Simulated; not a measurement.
```xyz
11

C    -0.2803    0.5132    1.1586
C    -0.1705   -0.5125    0.0564
C     0.2389    0.0730   -1.2736
I     1.2479   -2.0507    0.6375
H    -0.5827    0.0636    2.1045
H     0.6697    1.0296    1.3114
H    -1.0309    1.2609    0.8782
H    -1.0966   -1.0790   -0.0388
H     1.2060    0.5748   -1.2014
H     0.3043   -0.6885   -2.0509
H    -0.5057    0.8156   -1.5820
```

The species carries charge 0 and has multiplicity 1. I takes the def2 core potential.

Q: List the CAM-B3LYP/def2-TZVPP orbital energies in eV (the Gaussian-basis code of the program). (Best estimate.)

A: Computed: Occupied: -280.36, -278.91, -278.91, -187.77, -134.05, -133.76, -133.76, -53.69, -53.60, -53.60, -53.35, -53.35, -24.56, -21.37, -20.72, -17.89, -14.86, -14.16, -13.48, -12.76, -11.74, -11.72, -10.10, -8.44, -8.43. Lowest empty: 0.34, 1.91, 3.00, 3.07, 3.64, 3.81, 4.34, 4.46.
